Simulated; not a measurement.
Valence configurations of neutral lawrencium (all share [Rn]). Calculated with a radial shooting solver on a logarithmic mesh with Libxc functionals: scalar-relativistic Kohn-Sham, PBE, spin-polarised, spherical densities, point nucleus; open shells are filled with parallel spins first (spin-orbit coupling, left out, can overturn this in heavy ions). Order these by energy: 5f14 7s1 7p2; 5f14 6d2 7s1; 5f14 7s2 7p1; 5f13 6d1 7s2 7p1; 5f13 6d2 7p2; 5f13 7s2 7p2; 5f14 7p3; 5f14 6d1 7p2; 5f14 6d1 7s1 7p1; 5f13 6d2 7s2.

Answer. From the lowest, in eV above it: 5f14 7s2 7p1 0.000; 5f14 6d2 7s1 2.375; 5f14 6d1 7s1 7p1 2.864; 5f14 7s1 7p2 4.008; 5f14 6d1 7p2 7.600; 5f14 7p3 9.140; 5f13 6d2 7s2 11.304; 5f13 6d1 7s2 7p1 13.007; 5f13 7s2 7p2 15.625; 5f13 6d2 7p2 20.144. NIST lists [Rn] 5f14 7s2 7p1 as the ground configuration; this level of theory agrees among the configurations tried. The energies are those of spherical high-spin densities, not of single terms.

Run times: 10 timed runs behind this needed 0.39 to 0.44 s of wall time each (median 0.41 s), on one thread (processor not recorded).
